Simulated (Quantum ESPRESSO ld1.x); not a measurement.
The radium ion Ra+, configuration [Rn] 7s1 (the NIST ground configuration).

Method: Dirac Kohn-Sham, relativistic LDA (MacDonald-Vosko exchange, VWN5 correlation), spin-unpolarised, spherical densities, point nucleus; computed with ld1.x of Quantum ESPRESSO 7.5.

Energy parts (hartree):
| part | energy |
|---|---|
| total | -24979.86 |
| kinetic | 29828.92 |
| electron-nucleus | -63855.26 |
| Hartree | 9417.01 |
| exchange-correlation | -370.52 |

Orbitals (lengths in bohr, moments of r in powers of bohr; r(max) is where P^2 peaks):
orbital  occ.  eigenvalue (hartree)  r(max)  small-component weight
1s1/2       2            -3793.7949  0.0088                1.14e-01
2s1/2       2             -697.3756   0.052                2.67e-02
2p1/2       2             -671.6880   0.038                2.68e-02
2p3/2       4             -560.3219   0.046                2.31e-02
3s1/2       2             -173.2279   0.147                9.10e-03
3p1/2       2             -161.5517   0.137                9.05e-03
3p3/2       4             -136.1683   0.153                7.96e-03
3d3/2       4             -117.3788   0.118                7.86e-03
3d5/2       6             -112.0838   0.122                7.58e-03
4s1/2       2              -42.6253   0.327                3.24e-03
4p1/2       2              -37.4351   0.325                3.14e-03
4p3/2       4              -30.9591   0.357                2.72e-03
4d3/2       4              -22.5937   0.346                2.52e-03
4d5/2       6              -21.3843   0.354                2.41e-03
4f5/2       6              -10.3801   0.307                2.07e-03
4f7/2       8              -10.0780   0.309                2.02e-03
5s1/2       2               -9.0451   0.688                9.86e-04
5p1/2       2               -7.1084   0.717                8.95e-04
5p3/2       4               -5.6763   0.789                7.54e-04
5d3/2       4               -2.8676   0.868                5.68e-04
5d5/2       6               -2.6634   0.896                5.37e-04
6s1/2       2               -1.4903    1.52                2.19e-04
6p1/2       2               -0.9754    1.69                1.67e-04
6p3/2       4               -0.7660    1.90                1.31e-04
7s1/2       1               -0.2913    3.81                3.45e-05

The highest occupied level is 7s1/2 at -7.927 eV. The density falls to 0.001 e/bohr^3 at r = 4.78 bohr. For comparison, the ionisation energy in NIST's Atomic Spectra Database is 10.147 eV (measured). In exact Kohn-Sham theory the highest level is minus the ionisation energy, but local and semilocal functionals leave it too shallow, through self-interaction and a potential that decays too fast; potentials with the right tail come closer.

Beside tabulated values, note that spin-unpolarised runs miss the spin-polarisation part of the exchange energy of open shells.

Timing: the run behind this needed 1.5 s of wall time on one thread (processor not recorded).
